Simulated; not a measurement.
All-electron atom: the osmium ion Os+ in [Xe] 4f14 5d6 6s1. Calculated with a radial shooting solver on a logarithmic mesh with Libxc functionals: scalar-relativistic Kohn-Sham, exchange-only r2SCAN, spin-polarised, spherical densities, finite nucleus; open shells are filled with parallel spins first (spin-orbit coupling, left out, can overturn this in heavy ions); meta-GGA in the generalised Kohn-Sham scheme; Fermi nuclear charge, rms radius 5.4126 fm.

Unscreened Slater integrals over Kohn-Sham orbitals (cm^-1). They are taken over the spin-up orbitals.

F0(6s,6s): 72433
F0(6s,5d): 84198
G2(6s,5d): 22783
F0(6s,4f): 95408
G3(6s,4f): 2852.6
F0(6s,5p): 89916
G1(6s,5p): 7073.2
F0(5d,5d): 114010
F2(5d,5d): 58199
F4(5d,5d): 38105
F0(5d,4f): 149380
F2(5d,4f): 33075
F4(5d,4f): 15226
G1(5d,4f): 11601
G3(5d,4f): 10429
G5(5d,4f): 8211.3
F0(5d,5p): 133140
F2(5d,5p): 63782
G1(5d,5p): 75444
G3(5d,5p): 46364
F0(4f,4f): 361450
F2(4f,4f): 176830
F4(4f,4f): 112020
F6(4f,4f): 80912
F0(4f,5p): 205990
F2(4f,5p): 64326
G2(4f,5p): 26524
G4(4f,5p): 21781
F0(5p,5p): 167440
F2(5p,5p): 90177

Derived for the open shells (J is the average intra-shell exchange parameter used in DFT+U). 5d: Racah B = F2/49 - 5 F4/441 = 755.7 cm^-1, C = 35 F4/441 = 3024 cm^-1, C/B = 4.00, F4/F2 = 0.655, J = (F2 + F4)/14 = 6879 cm^-1.

The run behind this needed 0.32 s on one thread of Arm Neoverse N1. The host was shared with other jobs.
